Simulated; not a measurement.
Relaxation path of Ge2Se3 (start arrangement: trigonal bipyramid, atoms in the order Se-Ge-Se-Ge-Se). Method: B3LYP (VWN5)-D3(BJ)/def2-TZVP, restricted.

```xyz
5

Se     1.4482     0.0000     0.0000
Ge    -0.7241     1.2542     0.0000
Se    -0.7241    -1.2542     0.0000
Ge     0.0000     0.0000     2.0569
Se     0.0000     0.0000    -2.0569
```
Charge 0, spin multiplicity 1.

Energy above the end point at the optimiser's evaluations (trial steps that it rejected included):

```
evaluation  kcal/mol
----------  --------
1              97.33
2              76.10
3              71.33
4              62.70
5              60.01
6              56.65
7              50.97
8              50.21
9              44.00
10             32.92
11             16.77
12              4.56
13              1.46
14              0.51
15              2.09
16              0.03
17              0.01
18              0.00
19              0.00
```

Distances along the way (Å):

| evaluation | Se1–Se3 | Ge2–Ge4 | Se3–Se5 |
|---|---|---|---|
| 1 | 2.51 | 2.52 | 2.52 |
| 4 | 3.21 | 2.76 | 3.17 |
| 8 | 3.08 | 3.65 | 3.99 |
| 11 | 3.41 | 3.53 | 3.75 |
| 15 | 3.67 | 3.34 | 3.72 |
| 19 | 3.69 | 3.34 | 3.76 |

Outcome: the atoms rearrange to a network that is three-dimensional, 6 bonds (1 Ge with 2 neighbours, 1 Ge with 3 neighbours, 2 Se with 2 neighbours, 1 Se with 3 neighbours), SMILES [Ge]1[Se][Ge]2=[Se@@]1[Se]2; not tested (no Hessian) (C1). The multiplicity was held at 1; other spin states were not compared, and one may lie lower.
